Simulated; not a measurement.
These are the eigenvalues of the occupied orbitals of an atom or ion with whole-number occupations (hartree). Method: Dirac Kohn-Sham, PBE, spin-unpolarised, spherical densities, point nucleus; computed with a radial shooting solver on a logarithmic mesh with Libxc functionals.

| orbital | eigenvalue |
|---|---|
| 1s1/2 | -4849.002 |
| 2s1/2 | -1018.550 |
| 2p1/2 | -987.4943 |
| 2p3/2 | -812.8845 |
| 3s1/2 | -346.3329 |
| 3p1/2 | -332.7109 |
| 3p3/2 | -290.7585 |
| 3d3/2 | -270.3911 |
| 3d5/2 | -262.0079 |
| 4s1/2 | -162.9785 |
| 4p1/2 | -156.8986 |
| 4p3/2 | -142.8501 |
| 4d3/2 | -133.8670 |
| 4d5/2 | -131.0354 |

Which element is it, and in what charge state? The configuration may be excited. Open shells, if any, are shared by 2j + 1.

Answer. Z = 96, curium, charge +58: Cm58+ in [Kr] 4d2. The list shows which subshells hold electrons but not how many an open one holds; the 1s level, -4849 hartree, gives Z - s = 98.5 by -(Z - s)^2/2, which with screening and relativity narrows Z to a few neighbours, and the depths of the outer levels then fix element, charge and occupations together.

Time and hardware: the run behind this took 0.08 s (wall time) on one thread (processor not recorded).
